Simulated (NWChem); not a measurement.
Molecule: C2H10Ga2O2; SMILES of its parts [O]([GaH2])C.[GaH2][O]C

```xyz
16

Ga     0.0000    -1.5089    -0.0440
Ga     0.0000     1.5089    -0.0440
O      1.2323     0.0000     0.0092
C      2.6286     0.0000     0.1428
H      2.9649    -0.8890     0.7024
H      3.1285     0.0000    -0.8418
H      2.9649     0.8890     0.7024
H      0.0000    -2.2588     1.3370
H      0.0000    -2.1718    -1.4674
O     -1.2323     0.0000     0.0092
C     -2.6286     0.0000     0.1428
H     -2.9649     0.8890     0.7024
H     -3.1285     0.0000    -0.8418
H     -2.9649    -0.8890     0.7024
H      0.0000     2.2588     1.3370
H      0.0000     2.1718    -1.4674
```
Atoms are numbered in this order, from 1.

Program: NWChem. Pople sets run with spherical d functions. Medium grid unless said otherwise, to which SCAN and Minnesota functionals are sensitive. Geometry: optimised at PBE0/def2-SVP. No frequency run checked for a minimum. Total energies of different functionals are on different scales.

| level | energy (Ha) | highest occupied level (eV) | orbital gap (eV) | dipole (D) |
|---|---|---|---|---|
| B3LYP/6-31G* | -4081.9746 | -7.14 | 6.56 | 0.35 |
| PBE/6-31G* | -4080.9937 | -5.96 | 4.81 | 0.36 |
| BLYP/6-31G* | -4081.9082 | -5.85 | 4.82 | 0.35 |
| HCTH/407/6-31G* | -4083.8987 | -6.17 | 5.01 | 0.34 |
| LDA (Slater exchange, VWN5)/6-31G* | -4073.9644 | -5.98 | 4.53 | 0.37 |
| OLYP/6-31G* | -4082.8516 | -5.87 | 5.04 | 0.35 |
| LRC-wPBEh/6-31G* | -4081.1450 | [?] | [?] | 0.35 |
| CAM-B3LYP/6-31G* | -4082.0112 | -8.71 | 9.25 | 0.35 |
| PW91/6-31G* | -4082.0762 | -6.02 | 4.79 | 0.36 |
| M06-L/6-31G* | -4081.7303 | -6.31 | 5.67 | 0.32 |

### Question
Complete the blanks.

### Answer

- LRC-wPBEh/6-31G*, highest occupied level (eV): -9.20
- LRC-wPBEh/6-31G*, orbital gap (eV): 10.46
